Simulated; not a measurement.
Al2(mu-F)2(Cl)4 (Al2Cl4F2), SMILES [F][Al]([Cl])[Cl].[F][Al]([Cl])[Cl] (of the two monomers; the molecule is their bridged dimer), neutral, multiplicity 1.

The structure is a stationary point at B3LYP-D3(BJ)/def2-SVP. The isomer is the one that the SMILES or the coordinates give; other isomers of the formula were not compared.

Two levels are set side by side: PBE/def2-SVPD and PBE0/def2-SVPD. Energy differences of separate SCF runs at the same geometry; the states with an electron removed or added have multiplicity 2 and 2. Differences are taken from unrounded values.

```tsv
quantity	PBE
vertical ionisation energy (eV)	10.65
vertical singlet–triplet gap (eV)	6.20
```

Problem. These are the PBE values. What does PBE0 give? (An estimate is asked for; the answer gives what the named calculation found.)

Solution. 
```tsv
quantity	PBE0	PBE minus PBE0
vertical ionisation energy (eV)	11.41	-0.76
vertical singlet–triplet gap (eV)	7.16	-0.96
```
